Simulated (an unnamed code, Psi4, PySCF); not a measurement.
C5H13O2Si (SMILES [CH2][SiH](OCC)OCC), doublet, geometry from GFN2-xTB. Base run: B3LYP/STO-3G (PySCF).

The PySCF input:
```python
from pyscf import gto, scf, dft

mol = gto.Mole()
mol.atom = '''
    C    -0.53608428    1.59741379   -1.87181813
    Si   -0.11736644    0.93842841   -0.19522785
    O    -1.02666715   -0.32203766    0.28778781
    C    -2.41092301   -0.38594724    0.47464053
    C    -2.77010341   -1.68109296    1.18858523
    O     1.39656078    0.40061828   -0.35698788
    C     2.18225323   -0.31463439    0.55532344
    C     3.41189024   -0.86119726   -0.15467503
    H    -1.55459834    1.74297786   -2.18475740
    H     0.20253785    1.99901246   -2.53971618
    H    -0.21631307    1.97910820    0.84676853
    H    -2.74746741    0.47723964    1.06235511
    H    -2.90876859   -0.34147202   -0.50223419
    H    -2.43112153   -2.53190431    0.60340964
    H    -2.28593384   -1.71538195    2.16122715
    H    -3.84634796   -1.74637247    1.32358646
    H     1.59647846   -1.13416246    0.98600211
    H     2.48284490    0.35561608    1.37104260
    H     3.98671879   -0.04329834   -0.58115987
    H     3.10858626   -1.52598692   -0.95896810
    H     4.03516911   -1.40927045    0.54689807
'''
mol.basis = 'sto-3g'
mol.spin = 1
mol.verbose = 4
mol.build()

mf = dft.UKS(mol)
mf.xc = 'b3lyp'
mf.kernel()
```

The same geometry, method and basis name were run in the unnamed code and Psi4 and PySCF, at each program's defaults and at the settings that a row names. The base is PySCF at its defaults. Differences at the defaults can come from grids, fitting, cores and function types together.

```csv
code and settings,ΔE vs base (mEh),basis functions,E (Eh),SCF cycles,dipole (D)
"PySCF, defaults (exact integrals, its default grid, spherical functions)",0.000,57,-630.44777,11,0.88
"Psi4, defaults (density fitting with its default set, its default grid, spherical functions)",-2.687,57,-630.45045,9,0.87
"unnamed code, defaults (factorised integrals, its default grid, spherical functions)",0.010,57,-630.44776,-,-
"PySCF, density fitting with def2-universal-jkfit",-2.727,57,-630.45049,11,0.87
"PySCF, fine grid",0.005,57,-630.44776,11,0.88
"Psi4, exact integrals, spherical functions, fine grid",0.004,57,-630.44776,12,0.88
"unnamed code, high accuracy",0.005,57,-630.44776,-,-
```

Open shells are given as the SCF converged; they aren't shown to be the lowest states, and a large step between rows can be another state.
